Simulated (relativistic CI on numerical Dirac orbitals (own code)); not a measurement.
Magnetism of Cf2+, 5f10, in a crystal field

Calculated by Dirac-Coulomb-Breit CI, KLI orbitals optimised for each configuration, model QED (radiative potential, 1s self-energy scaled to tabulated hydrogen-like ionisation energies), valence Slater integrals scaled by 0.85, one configuration in a parametric crystal field (own radial code).

Field parameters in Wybourne normalisation; cubic f-shell fields have B⁴₄ = √(5/14) B⁴₀ and B⁶₄ = −√(7/2) B⁶₀. The field is a parameter set, without covalency.

S is read from ⟨S²⟩ = S(S + 1).

Powder χT (cm³ K mol⁻¹) by Van Vleck's formula, with temperature-independent terms:

```tsv
Field	2 K	5 K	10 K	20 K	50 K	100 K	200 K	300 K
D4h, B20 = 2180, B40 = 130, B44 = 1350, B60 = 1140, B64 = -1250 cm⁻¹	2.65	6.01	8.48	9.77	10.8	11.7	12.6	13
D4h, B20 = 10, B40 = 3440, B44 = 2230, B60 = 80, B64 = 1300 cm⁻¹	1.79	4.35	7.15	9.2	11.1	12.2	12.8	13
D4h, B20 = 1400, B40 = 2690, B44 = -370, B60 = -790, B64 = 590 cm⁻¹	11.4	11.7	11.9	12.1	12.6	12.8	13.1	13.2
D4h, B20 = -1800, B40 = 3500, B44 = -630, B60 = 950, B64 = -1010 cm⁻¹	0.911	2.28	4.51	7.88	11.2	12.3	12.9	13.1
Oh, B40 = -4170, B60 = 240 cm⁻¹	6.33	7.01	8.1	9.7	11.5	12.4	12.9	13.1
Oh, B40 = -3940, B60 = -1160 cm⁻¹	6.65	6.83	7.13	7.73	9.27	10.8	12.2	12.7
```

Q: For D4h, B20 = 10, B40 = 3440, B44 = 2230, B60 = 80, B64 = 1300 cm⁻¹: what effective moment follows at 300 K?

A: μ_eff = √(8χT) = 10.20 μB. The LS value g√(J(J + 1)) of the free ion's ⁵I8 level is 10.61 μB. The level holds only 78 % of that term, so intermediate coupling accounts for much of any difference.
